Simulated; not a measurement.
Gas-phase electronic energies from the program, PBE0-D4/def2-TZVP geometries. CCSD(T)/CBS adds triple-zeta CCSD(T) − MP2 to the extrapolated MP2 energy (def2 sets, frozen cores). This one scheme is used for every species. Functionals use def2-TZVPP. B3LYP here is the variant with VWN-RPA as its local correlation; programs differ in this. Each species was taken in one conformer, which may not be the lowest.

Consider the cleavage of the Si–Si bond: `C[SiH2][SiH2]C=N` + NH₃ → `N=C[SiH2]N` + `C[SiH3]`.

CCSD(T)/CBS gives -42.8 kJ/mol.

Problem. Another level gave -50.6 kJ/mol. Which?
A. PBE-D4/def2-TZVPP
B. B3LYP-D4/def2-TZVPP
C. PBE0-D4/def2-TZVPP
D. B2PLYP/def2-TZVPP

Solution. D. B2PLYP -50.6, PBE-D4 -25.5, B3LYP-D4 -42.6, PBE0-D4 -31.1 kJ/mol.

Largest T1 diagnostic among the species: 0.013.

From PBE to PBE0 (25 % exact exchange), in def2-TZVPP and without D4, ΔE moves by −5.4 kJ/mol. The D4 term adds +7.9 kJ/mol with B3LYP and +4.9 kJ/mol with PBE0; it sums over pairs of atoms, weighted by their polarisabilities, and B3LYP, whose exchange is more repulsive, gets the larger term.

CCSD(T)/CBS has its own doubt, a few kJ/mol and more with outer-core shells, so smaller differences from it don't rank the levels.

Wall times of runs on species here (4 to 14 atoms): PBE-D4/def2-TZVPP single point (4 runs), 0.75 to 3.5 s each; CCSD(T)/def2-TZVPP single point (4 runs), 1.6 s to 15 min each. They ran on 2 to 4 threads of various AMD EPYC and Arm Neoverse processors. The hosts were shared, and the program was a development build.
